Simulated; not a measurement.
Program: an electronic-structure code. Geometries: PBE0-D4/def2-TZVP. ΔE: electronic, gas phase. CCSD(T)/CBS adds triple-zeta CCSD(T) − MP2 to the extrapolated MP2 energy (def2 sets, frozen cores). DFT in def2-TZVPP. B3LYP here is the variant with VWN-RPA as its local correlation; programs differ in this. For As outer-core shells are correlated without core-valence functions, which leaves a few kJ/mol of doubt a bond. Scalar relativity is left out up to krypton. One conformer a species, not always the lowest.

Consider the cleavage of the B–Si bond: `B[SiH]([SiH3])[SiH3]` + `[SiH3]C[AsH2]` → `B[AsH]C[SiH3]` + `[SiH3][SiH2][SiH3]`.

`B[SiH]([SiH3])[SiH3]`:

Z-matrix (Å, degrees):
```
Si
Si 1 2.345
Si 1 2.345 2 104.6
B 1 1.989 2 108.5 3 115.6
H 1 1.491 2 109.5 3 -117.2
H 2 1.488 1 110.1 3 61.3
H 2 1.487 1 109.1 3 -58.1
H 2 1.488 1 111.6 3 -178.2
H 3 1.488 1 110.0 2 -61.9
H 3 1.487 1 109.1 2 57.5
H 3 1.488 1 111.6 2 177.6
H 4 1.197 1 118.6 2 -56.4
H 4 1.195 1 123.3 2 123.6
```

`[SiH3]C[AsH2]`:

Cartesian coordinates in Å:
```
Si 0.731 -0.973 0.235
C -0.265 0.526 0.733
As -1.153 1.451 -0.776
H 1.372 -1.625 1.413
H 1.799 -0.571 -0.718
H -0.154 -1.966 -0.428
H -1.052 0.255 1.441
H 0.366 1.268 1.229
H -1.705 0.188 -1.429
H 0.062 1.446 -1.699
```

`B[AsH]C[SiH3]`:

Cartesian coordinates in Å:
```
B -2.103 0.098 0.587
As -0.492 -0.619 1.471
C 0.762 -0.987 -0.004
Si 1.192 0.562 -0.956
H -2.468 -0.385 -0.443
H -2.797 0.872 1.172
H 0.104 0.652 2.043
H 1.645 -1.477 0.410
H 0.258 -1.709 -0.652
H -0.053 1.131 -1.539
H 1.787 1.567 -0.034
H 2.165 0.296 -2.054
```

`[SiH3][SiH2][SiH3]`:

Z-matrix (Å, degrees):
```
Si
Si 1 2.338
H 1 1.488 2 109.8
H 1 1.488 2 111.3 3 120.4
H 1 1.488 2 109.8 3 -119.2
Si 2 2.338 1 110.3 3 59.6
H 2 1.490 1 109.6 3 -179.6
H 2 1.490 1 109.6 3 -61.1
H 6 1.488 2 109.8 1 -59.5
H 6 1.488 2 109.8 1 59.7
H 6 1.488 2 111.3 1 -179.9
```

```
             level  ΔE (kJ/mol)
            PBE-D4        -28.5
          B3LYP-D4        -30.0
              PBE0        -29.9
    MP2/def2-TZVPP        -38.3
SCS-MP2/def2-TZVPP        -35.7
    MP2/def2-QZVPP        -38.8
      HF/CBS(def2)        -31.9
    CCSD/CBS(def2)        -34.0
```

(1) What does CCSD(T)/CBS give? (Estimate.)

Largest T1 diagnostic among the species: 0.015.

Results:

(1) The calculation gave: -34.6 kJ/mol. The listed levels differ from it by 6.1, 4.6, 4.7, -3.7, -1.1, -4.2, 2.7, 0.6 kJ/mol.

CCSD(T)/CBS has its own doubt, a few kJ/mol and more with outer-core shells, so smaller differences from it don't rank the levels.

Wall times of runs on species here (10 to 13 atoms): PBE-D4/def2-TZVPP single point (4 runs), 1.1 to 3.7 s each; PBE0-D4/def2-TZVPP single point (4 runs), 1.4 to 5.5 s each; B3LYP-D4/def2-TZVPP single point (4 runs), 2.1 to 8 s each; PBE0-D4/def2-TZVP relaxation (4 runs), 7.5 s to 2.7 min each; CCSD(T)/def2-TZVPP single point (4 runs), 15 s to 2.7 min each; PBE0-D4/def2-TZVP vibrational analysis (3 runs), 52 s to 3.5 min each. They ran on 2 to 4 threads of various Arm Neoverse and Intel Xeon processors. The hosts were shared with other jobs. The program was a development build.
